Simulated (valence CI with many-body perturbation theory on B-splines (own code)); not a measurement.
Results of a calculation; reference values are marked as such.
**Ts XII: what each term of the Hamiltonian does**

Level of theory: valence CI with perturbative core correlation (CI+MBPT): six valence electrons over a frozen Dirac-Fock core [Rn] 5f14, a basis of 7 s, 7 p, 8 d, 6 f, 4 g, 1 h functions for each j, with the one-electron correlation potential Σ1, the two-electron term Σ2, the three-electron term Σ3, Breit, model QED; selected CI, second order for the rest, scaled by the run's own slope (own B-spline code, finite nucleus).

No measured levels were compared; by estimate terms of the open shell hold to 2 to 4 % of their energy, and close levels can change places. Core correlation moves these levels by up to 4400 cm⁻¹, and in measured spectra 5 to 20 % of such shifts remained as error; rates that hang on mixing are uncertain with them. Not all symmetries were solved, so the list stops early. Among the levels kept, up to 780 cm⁻¹ of a level comes from second order outside the variational space, and about a tenth of that is noise between levels of different J, which matters for small intervals. Only levels of the ground parity were solved; by the run's estimate the other parity begins above the list, which can be wrong where configurations are misplaced. The start configuration was taken from a lighter ion of the sequence.

Each rung adds one term. CI alone is the Dirac-Coulomb CI over the frozen core; QED comes last and gives the full result, which names the levels. Energies are above (6d3/2^4 6d5/2^2) J=4 on the same rung, in cm⁻¹.

Levels are named by their leading jj configuration (3d3/2^4 stands for four electrons in 3d with j = 3/2), which in mixed levels can hold well under half, so a name can repeat and another be missing.

| Level | CI alone | Σ1 | Σ2 | Σ3 | Breit | QED | Full |
| --- | --- | --- | --- | --- | --- | --- | --- |
| (6d3/2^4 6d5/2^2) J=2 | 7303 | +21 | +356 | -51 | +36 | +4.0 | 7670 |
| (6d3/2^4 6d5/2^2) J=0 | 23861 | +362 | +1382 | -90 | +29 | +29 | 25572 |
| (6d3/2^3 6d5/2^3) J=3 | 47554 | +3063 | +1166 | +172 | -660 | +142 | 51436 |
| (6d3/2^3 6d5/2^3) J=4 | 51055 | +2934 | +1050 | +38 | -637 | +132 | 54573 |

The middle columns are the shifts that each term adds.

**Question.** How does the ionisation energy move along the ladder, and which term matters most?

**Answer.** CI alone 180.55, + Σ1 182.19, + Σ2 183.61, + Σ3 183.60, + Breit 183.58, + QED 183.60 eV. The largest step is Σ1, 1.64 eV.

Cost: the calculation behind this needed 43 min of wall time on one thread of Intel Xeon at 2.3 GHz. The host was shared with other jobs.
